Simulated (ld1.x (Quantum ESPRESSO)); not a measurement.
Building the RRKJ potential for Ag (Z = 47) (BP86, scalar-relativistic).

* Element: silver
* Generator: ld1.x (Quantum ESPRESSO) 7.5
* Type: norm-conserving RRKJ (Kleinman–Bylander form)
* Functional: BP86
* Relativity: scalar-relativistic
* Frozen core: [Kr]
* Valence charge: 11
* Reference configuration: 4d10 5s1 5p0
* Partial waves: 5s (bound): rc 2.10 bohr; 4d (bound): rc 1.60 bohr; 5p (bound, empty): rc 2.40 bohr
* Local potential: the p channel
* Core correction: none
* rho0: 0.01

All-electron outer shells of the reference configuration (BP86, scalar-relativistic, ld1.x):

```csv
shell,level (eV),outermost node (bohr),outermost maximum (bohr)
4s,-95.22,0.44,0.82
4p,-58.71,0.44,0.87
4d,-7.58,0.43,1.04
5s,-4.59,1.11,2.49
5p,-0.79,1.25,3.71
```

Task: Is a potential produced?

Result: No. ld1.x (Quantum ESPRESSO) 7.5 stopped with "compute_chi: n is too large": the Bessel-function wave could not be built (negative determinant in compute_phi), and the routine for χ then failed on it.

Timing: the run behind this lasted 0.13 s of wall time on one thread (processor not recorded).
